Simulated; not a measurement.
Reactions of C$_{3}$H$_{11}$BSi (`CB(C)C[SiH3]`).

Computed with an electronic-structure code on PBE0-D4/def2-TZVP structures; ΔE is electronic, products minus reactants. CBS: MP2 limit from def2 TZ/QZ plus the TZ coupled-cluster correction, frozen cores. This one scheme is used for every species, atoms too. Functionals use def2-TZVPP. No spin–orbit coupling; open shells (•) take unrestricted orbitals. Spin–orbit coupling would lower the free atoms: a little for B, C, Si. For Ga outer-core shells are correlated without core-valence functions, so the limit isn't a true one: a few kJ/mol of doubt a bond, and 10 to 20 or more in all where bonds break to atoms. Scalar relativity is left out up to krypton. Each species was taken in one conformer, which may not be the lowest.

| reaction | CCSD/CBS(def2) (kcal/mol) | PBE0-D4 (kcal/mol) | CCSD(T)/CBS(def2) (kcal/mol) |
| --- | --- | --- | --- |
| `CB(C)C[SiH3]` → `CB[SiH2]CC` | 24.9 | 24.6 | 25.1 |
| `CB(C)C[SiH3]` → B• + 3 C• + 11 H• + Si• | 1400.7 | 1420.6 | 1414.2 |
| `CB(C)C[SiH3]` + `[OH][Ga]([OH])[OH]` → `[OH][Ga]([OH])[O][SiH3]` + `CB(C)C` | -21.4 | -18.3 | -20.4 |
| `CB(C)C[SiH3]` → `C[B]C`• + `[CH2][SiH3]`• | 106.5 | 106.1 | 109.3 |
| `CB(C)C[SiH3]` + `CB(C)O` → `CB(C)O[SiH3]` + `CB(C)C` | -17.1 | -14.0 | -16.3 |
| `CB(C)C[SiH3]` + H–F → `CB(C)F` + `C[SiH3]` | -32.1 | -31.5 | -31.2 |
| `CB(C)C[SiH3]` + `OCF` → `FCOC[SiH3]` + `CBC` | 30.2 | 30.6 | 30.4 |
| `CB(C)C[SiH3]` → `CCB(C)[SiH3]` | 21.9 | 21.1 | 21.9 |

Largest T1 diagnostic: 0.014, for `[OH][Ga]([OH])[OH]`.

Wall-clock times of runs on species here (2 to 16 atoms): PBE0-D4/def2-TZVPP single point (16 runs), 0.15 to 6 s each; PBE0-D4/def2-TZVP vibrational analysis (12 runs), 1.2 s to 5.7 min each. They ran on 2 to 4 threads of various AMD EPYC, Arm Neoverse and Intel Xeon processors (where recorded). Some hosts were shared, and the program was a development build.
